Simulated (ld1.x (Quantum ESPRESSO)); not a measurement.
# Plane-wave convergence, ultrasoft potential for radium (Ra)

radium, ultrasoft, made with ld1.x (Quantum ESPRESSO) 7.5 (PBE, scalar-relativistic). Core [Xe] 4f14 5d10, reference 6s2 6p6 6d0 7s2 7p0. Waves: 6s (bound): rcut 2.50, rcutus 2.85 bohr; 7s (bound): rcut 2.50, rcutus 2.85 bohr; 6p (bound): rcut 2.80, rcutus 3.70 bohr; 7p (bound, empty): rcut 2.80, rcutus 3.70 bohr; 6d (bound, empty): rcut 3.65, rcutus 4.30 bohr; 6d channel at 4.2 Ry: rcut 3.65, rcutus 4.30 bohr. Local part: all-electron potential smoothed inside 4.30 bohr (lloc = -1). Core correction: a·sin(br)/r model core, default radius (core density twice the valence density). Augmentation charge: PSQ, radius 2.70 bohr.

The pseudo-atom Hamiltonian at the reference potential is diagonalised in spherical Bessel functions j_l(qr) that vanish at 20 bohr, with q² up to the cutoff. All-electron valence levels (Ry): 6s -2.5699, 7s -0.2412, 6p -1.2185, 7p -0.0741, 6d -0.0964.

How do the lowest levels (Ry) of each channel move with the cutoff, and are there ghosts?

```tsv
cutoff (Ry)	s #1	s #2	s #3	p #1	p #2	p #3	d #1	f #1	Σ f·Δε (mRy)
8	-2.5695	-0.2342	0.0032	-1.2183	-0.0697	0.0549	-0.0964	0.0838	16.1
10	-2.5696	-0.2398	0.0021	-1.2185	-0.0736	0.0529	-0.0964	0.0838	3.8
12	-2.5698	-0.2410	0.0019	-1.2185	-0.0737	0.0528	-0.0964	0.0838	0.8
15	-2.5699	-0.2411	0.0019	-1.2185	-0.0739	0.0527	-0.0964	0.0838	0.4
18	-2.5699	-0.2411	0.0019	-1.2185	-0.0740	0.0527	-0.0964	0.0838	0.2
400	-2.5699	-0.2412	0.0019	-1.2185	-0.0740	0.0526	-0.0964	0.0838	0.0
```

Result: no extra level below or beside the all-electron valence levels (s, p, d, f tested); 10 mRy is reached at 10 Ry and 1 mRy at 12 Ry.

Test run stopped at test 1 of 7 (negative rho).

Run time: the calculation behind this took 1.4 s (wall time) on one thread (processor not recorded).
